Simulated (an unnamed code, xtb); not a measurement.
**Relative energy of two isomers of C4H7ClGe**

Structure a is `CC#[C][Ge@H]([CH3])[Cl]`, a singlet and structure b is `[Cl][GeH]1[CH2]C=C[CH2]1`, a singlet. Both are isolated molecules in the gas phase, relaxed with B3LYP-D3(BJ)/def2-SVP; the shapes shown needn't be the lowest conformers.

a (Å):

```xyz
13

C    -0.8434   -3.0704   -0.6571
C    -0.5502   -2.0251    0.3131
C    -0.2992   -1.1513    1.1247
C    -1.1997    1.6918    2.1926
Cl    2.0598    1.0250    1.9226
Ge    0.0717    0.2248    2.3739
H    -1.9173   -3.0927   -0.9047
H    -0.2848   -2.9057   -1.5931
H    -0.5648   -4.0631   -0.2675
H     0.1502   -0.3550    3.7963
H    -1.1683    2.0738    1.1624
H    -0.9410    2.5035    2.8874
H    -2.2163    1.3319    2.4126
```

b (Å):

```yaml
atoms:
  - { symbol: C, position_ang: [-0.1810, -1.4978, 0.0627] }
  - { symbol: C, position_ang: [0.8096, -0.6705, 0.8484] }
  - { symbol: C, position_ang: [0.3911, 0.2087, 1.7749] }
  - { symbol: C, position_ang: [-1.0818, 0.3943, 2.0566] }
  - { symbol: Cl, position_ang: [-2.7168, -2.6048, 2.0656] }
  - { symbol: Ge, position_ang: [-1.8985, -0.9592, 0.8738] }
  - { symbol: H, position_ang: [-3.0274, -0.5040, -0.0681] }
  - { symbol: H, position_ang: [-0.1457, -1.2751, -1.0177] }
  - { symbol: H, position_ang: [-0.0064, -2.5804, 0.1736] }
  - { symbol: H, position_ang: [1.8802, -0.7996, 0.6538] }
  - { symbol: H, position_ang: [1.1178, 0.8017, 2.3413] }
  - { symbol: H, position_ang: [-1.3345, 0.2092, 3.1133] }
  - { symbol: H, position_ang: [-1.4264, 1.4151, 1.8172] }
```

Runs give these differences E(b) − E(a): GFN2-xTB −19.1 kcal/mol; HF/STO-3G −23.2 kcal/mol (at GFN2-xTB geometries); r2SCAN-D4/def2-SVP −23.6 kcal/mol (at GFN2-xTB geometries).

**Question.** Estimate E(b) − E(a) at the level CCSD(T)/def2-SVP + ΔMP2/def2-TZVPP.

**Answer.** Calculated at CCSD(T)/def2-SVP + ΔMP2/def2-TZVPP: E(b) − E(a) = −19.0 kcal/mol, so structure b lies lower.

Level by level:

```tsv
level	geometry	E(b) − E(a) (kcal/mol)	departure from the last row (kcal/mol)	job, with rough time for the two
GFN2-xTB	GFN2-xTB	−19.1	−0.2	optimisation
HF/STO-3G	GFN2-xTB	−23.2	−4.3	single point, 0.52 s
r2SCAN-D4/def2-SVP	GFN2-xTB	−23.6	−4.6	single point, 4.7 s
B3LYP-D3(BJ)/def2-SVP	B3LYP-D3(BJ)/def2-SVP	−21.9	−2.9	optimisation, 53 s
HF/def2-SVP	B3LYP-D3(BJ)/def2-SVP	−15.0	+4.0	part of the CCSD(T) run
MP2/def2-SVP	B3LYP-D3(BJ)/def2-SVP	−18.5	+0.5	part of the CCSD(T) run
CCSD(T)/def2-SVP	B3LYP-D3(BJ)/def2-SVP	−19.7	−0.8	single point
CCSD(T)/def2-SVP + ΔMP2/def2-TZVPP	B3LYP-D3(BJ)/def2-SVP	−19.0		single point, 77 s
```

As drawn, b has 1 C–C, 1 C=C in place of 1 C≡C. Structure a has no ring, b a 5-membered ring.

None of the levels shown reverses the order. The largest departure from CCSD(T)/def2-SVP + ΔMP2/def2-TZVPP is that of r2SCAN-D4/def2-SVP, 4.6 kcal/mol. The last row adds to CCSD(T) the change of the MP2 difference between the two basis sets, here +0.8 kcal/mol.

With thermal terms from frequencies at re-optimised GFN2-xTB minima (ideal gas, soft modes damped towards free rotors, one conformer each, 298.15 K, 1 atm): on the last row, ΔE + ΔZPE = −17.1, ΔH = −18.6, ΔG = −14.7 kcal/mol.

The correlated steps freeze 18 core orbitals; the filled d shell of Ge is correlated, in a basis made for valence electrons. Mirror images aren't counted in ΔG. Programs: unnamed code, xtb 6.7.1; the last row on 4 threads of Arm Neoverse V1 on a shared host.

Wall times with 13 atoms in the input: unnamed code (10 runs), 0.26 to 35 s each. They ran on 4 threads of Arm Neoverse V1. The times give a sense of scale. The machines were shared, and the unnamed code was a development build.
